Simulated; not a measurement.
The same group exchange along the group B, Ga, In.

Computed with an electronic-structure code on PBE0-D4/def2-TZVP structures; ΔE is electronic, products minus reactants. CCSD(T)/CBS adds triple-zeta CCSD(T) − MP2 to the extrapolated MP2 energy (def2 sets, frozen cores). This one scheme is used for every species. Elements past krypton have def2 core potentials. For Ga, In outer-core shells are correlated without core-valence functions, which leaves a few kJ/mol of doubt a bond. Scalar relativity is left out up to krypton. Each species was taken in one conformer, which may not be the lowest.

| reaction | CCSD(T)/def2-SVP (kJ/mol) | CCSD/CBS(def2) (kJ/mol) |
| --- | --- | --- |
| `C=CB(C)Cl` + SiH₄ → `CB([SiH3])Cl` + ethylene | 51 | 44 |
| `C=[CH][Ga]([CH3])[Cl]` + SiH₄ → `[CH3][Ga]([SiH3])[Cl]` + ethylene | -11 | -14 |
| `C=[CH][In]([CH3])[Cl]` + SiH₄ → `[CH3][In]([SiH3])[Cl]` + ethylene | -42 | -42 |

Problem. Give the CCSD(T)/CBS values in the same order. (Best estimate.)

Solution. The program gave: 45, -13, -40 kJ/mol.

Largest T1 diagnostic: 0.012, for `[CH3][In]([SiH3])[Cl]`.

Wall times of runs on species here (5 to 11 atoms): CCSD(T)/def2-SVP single point (8 runs), 0.15 to 11 s each; PBE0-D4/def2-TZVP vibrational analysis (8 runs), 9 s to 7.9 min each. They ran on 2 to 4 threads of various AMD EPYC, Arm Neoverse and Intel Xeon processors (where recorded). Some hosts were shared with other jobs. The program was a development build.
